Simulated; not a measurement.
The numbers below are computed, except where a source is named.
Polarisability of neutral mendelevium, [Rn] 5f13 7s2, at imaginary frequency. Level of theory: scalar-relativistic Kohn-Sham, LDA (Slater exchange, VWN5 correlation), spin-polarised, spherical densities, finite nucleus; open shells are filled with parallel spins first (spin-orbit coupling, left out, can overturn this in heavy ions); Fermi nuclear charge, rms radius 5.89 fm (estimated from 0.836 A^(1/3) + 0.57 fm) (a radial shooting solver on a logarithmic mesh with Libxc functionals). Response by self-consistent Sternheimer equations with the Hartree and adiabatic LDA kernel, the relativistic mass of each level held fixed and spin-orbit coupling left out.

w (hartree)  alpha1(iw) (bohr^3)
0.00266                    105.1
0.0143                     104.2
0.0360                     99.52
0.0697                     87.05
0.118                      66.94
0.186                      45.67
0.280                      29.14
0.413                      18.36
0.605                      11.79
0.892                      7.690
1.35                       4.914
2.12                       2.904
3.59                       1.476
6.94                      0.5661
17.5                      0.1254

Static values: alpha1 = 105.2 bohr^3 (15.58 angstrom^3; uncoupled 184.1). C6 = 1417, triple-dipole C9 = 104400 atomic units. One-pole (London) frequency 4 C6 / (3 alpha1^2) = 0.171 hartree, against 0.157 for minus the highest occupied eigenvalue. Recommended static value: 109 bohr^3 (Schwerdtfeger and Nagle, 2023 table).

Cost: the calculation behind this took 9.8 s (wall time) on one thread (processor not recorded).
